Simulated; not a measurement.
Isolated molecules relaxed with PBE0-D4/def2-TZVP; ΔE leaves out vibrations. CCSD(T)/CBS is the MP2 limit (def2-TZVPP, def2-QZVPP) plus CCSD(T) − MP2 in def2-TZVPP, frozen cores. This one scheme is used for every species. Functionals use def2-TZVPP. Each species was taken in one conformer, which may not be the lowest.

Consider the cleavage of the Si–B bond: `B[SiH2]O` + `CN[SiH3]` → `CN([SiH3])[SiH2]O` + BH₃.

CCSD(T)/CBS gives -23.9 kcal/mol.

(1) Another level gave -19.2 kcal/mol. Which?
A. r2SCAN-D4/def2-TZVPP
B. MP2/def2-TZVPP
C. ωB97M-V/def2-TZVPP
D. PBE-D4/def2-TZVPP

Largest T1 diagnostic among the species: 0.012.

## Answers

(1) D. PBE-D4 -19.2, ωB97M-V -23.9, r2SCAN-D4 -21.7, MP2/def2-TZVPP -26.5 kcal/mol.

From PBE to PBE0 (25 % exact exchange), in def2-TZVPP and without D4, ΔE moves by −1.6 kcal/mol. The D4 term adds −2.8 kcal/mol with B3LYP and −1.6 kcal/mol with PBE0; it sums over pairs of atoms, weighted by their polarisabilities, and B3LYP, whose exchange is more repulsive, gets the larger term.

B3LYP here is the variant with VWN-RPA as its local correlation; programs differ in this.

CCSD(T)/CBS has its own doubt, a few kJ/mol and more with outer-core shells, so smaller differences from it don't rank the levels.

Wall times of runs on species here (4 to 14 atoms): PBE-D4/def2-TZVPP single point (4 runs), 0.65 to 7 s each on 2 threads, plus one NVIDIA H100 GPU for one of the runs; PBE0-D4/def2-TZVP vibrational analysis (3 runs), 3.5 s to 2.8 min each on 2 threads. They ran on AMD EPYC 7R13 or Arm Neoverse V2 (where recorded). Some hosts and some GPUs were shared with other jobs. The program was a development build.
